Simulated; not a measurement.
Reaction (cleavage of the Si–B bond): `S[SiH2]BCCl` + `C=N` → `C=N[SiH2]S` + `BCCl`

Program: an electronic-structure code. Geometries: PBE0-D4/def2-TZVP. ΔE: electronic, gas phase. CBS: MP2 limit from def2 TZ/QZ plus the TZ coupled-cluster correction, frozen cores. This one scheme is used for every species. Functionals use def2-TZVPP. B3LYP here is the variant with VWN-RPA as its local correlation; programs differ in this. Each species was taken in one conformer, which may not be the lowest. Close contacts that the SMILES don't draw, and that count in the energies: Cl···B 2.14 Å in `S[SiH2]BCCl`.

```csv
level,ΔE (kcal/mol),difference from CCSD(T)/CBS
PBE-D4,-4.3,4.4
r2SCAN-D4,-8.0,0.7
PBE0-D4,-6.2,2.5
B3LYP-D4,-10.4,-1.7
ωB97X-V,-9.9,-1.2
ωB97M-V,-9.6,-0.9
PBE,-5.5,3.2
r2SCAN,-8.3,0.4
PBE0,-7.3,1.4
MP2/def2-TZVPP,-9.3,-0.6
SCS-MP2/def2-TZVPP,-11.2,-2.5
CCSD/def2-TZVPP,-10.2,-1.5
CCSD(T)/def2-TZVPP,-8.3,0.4
MP2/def2-QZVPP,-9.7,-1.0
SCS-MP2/def2-QZVPP,-11.7,-3.0
HF/CBS(def2),-20.7,-12.0
CCSD(T)/CBS,-8.7,0
```

Largest T1 diagnostic among the species: 0.013.

From PBE to PBE0 (25 % exact exchange), in def2-TZVPP and without D4, ΔE moves by −1.8 kcal/mol. In def2-TZVPP, CCSD(T) changes the Hartree–Fock value by +11.8 kcal/mol (the triples alone add +1.9 kcal/mol) and MP2 changes it by +10.9 kcal/mol.

CCSD(T)/CBS has its own doubt, a few kJ/mol and more with outer-core shells, so smaller differences from it don't rank the levels.

Wall-clock times of runs on species here (5 to 11 atoms): PBE-D4/def2-TZVPP single point (4 runs), 1.2 to 3.4 s each on 2 to 4 threads; PBE0-D4/def2-TZVP vibrational analysis (3 runs), 11 s to 1.8 min each on 2 threads. They ran on Arm Neoverse V1 or Intel Xeon Platinum 8488C (where recorded). Some hosts were shared, so the times are rough. The program was a development build.
